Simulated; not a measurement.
Two isomers of C2H6ClNOSi: A = `C=C[Si](N)(O)Cl`, B = `N[SiH](C=O)CCl`.

Isolated molecules relaxed with PBE0-D4/def2-TZVP; ΔE leaves out vibrations. CCSD(T)/CBS adds triple-zeta CCSD(T) − MP2 to the extrapolated MP2 energy (def2 sets, frozen cores). Functionals use def2-TZVPP. B3LYP here is the variant with VWN-RPA as its local correlation; programs differ in this. One conformer a species, not always the lowest.

(1) Which isomer does CCSD(T)/CBS put lower? Give the gap. (Best estimate.)

(2) Give E(B) − E(A) in kJ/mol with CCSD/def2-TZVPP, PBE-D4, HF/def2-TZVPP, B3LYP-D4, r2SCAN-D4, ωB97M-V, CCSD(T)/def2-TZVPP. (An estimate is asked.)

Largest T1 diagnostic: 0.013.

Answers

(1) The calculation gave: A, by 325.5 kJ/mol.

(2) Computed: CCSD/def2-TZVPP 322.2, PBE-D4 294.0, HF/def2-TZVPP 327.8, B3LYP-D4 311.4, r2SCAN-D4 318.5, ωB97M-V 317.6, CCSD(T)/def2-TZVPP 319.5. None reverses the order clearly.

The D4 term adds +3.6 kJ/mol with B3LYP and +1.9 kJ/mol with PBE0; it sums over pairs of atoms, weighted by their polarisabilities, and B3LYP, whose exchange is more repulsive, gets the larger term. From PBE to PBE0 (25 % exact exchange), in def2-TZVPP and without D4, E(B) − E(A) moves by +16.1 kJ/mol.

Wall times of runs on species here (12 atoms): PBE0-D4/def2-TZVPP single point (2 runs), 2.2 to 2.6 s each; PBE0-D4/def2-TZVP relaxation (2 runs), 20 to 30 s each. They ran on one NVIDIA H100 GPU, with 2 threads of AMD EPYC 7R13. The hosts and some GPUs were shared, and the program was a development build.
